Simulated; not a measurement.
Reactions of `C=C([SiH3])BC`.

Gas-phase electronic energies from the program, PBE0-D4/def2-TZVP geometries. CCSD(T)/CBS adds triple-zeta CCSD(T) − MP2 to the extrapolated MP2 energy (def2 sets, frozen cores). This one scheme is used for every species. def2 core potentials past Kr. For Ge, Te outer-core shells are correlated without core-valence functions, which leaves a few kJ/mol of doubt a bond. Scalar relativity is left out up to krypton. One conformer a species, not always the lowest.

(1) Order these by ΔE at CCSD(T)/CBS, lowest first. (Estimate.)
A. `C=C([SiH3])BC` + H₂Te → `CB[TeH]` + `C=C[SiH3]`
B. `C=C([SiH3])BC` + H₂S → `C=C([SiH3])S` + `BC`
C. `C=C([SiH3])BC` + NH₃ → `CBN` + `C=C[SiH3]`
D. `C=C([SiH3])BC` + `O=CO` → `CBOC=O` + `C=C[SiH3]`
E. `C=C([SiH3])BC` + GeH₄ → `C=[C]([SiH3])[GeH3]` + `BC`

Largest T1 diagnostic: 0.016, for `O=CO`.

## Answers

(1) C (-112.5 kJ/mol), D (-86.2 kJ/mol), A (-54.7 kJ/mol), E (+35.1 kJ/mol), B (+67.2 kJ/mol).

Wall times of runs on species here: PBE0-D4/def2-TZVP vibrational analysis (11 runs), 1.5 s to 2.9 min each. They ran on 2 threads of various AMD EPYC, Arm Neoverse and Intel Xeon processors (where recorded). Some shared hosts; development build.
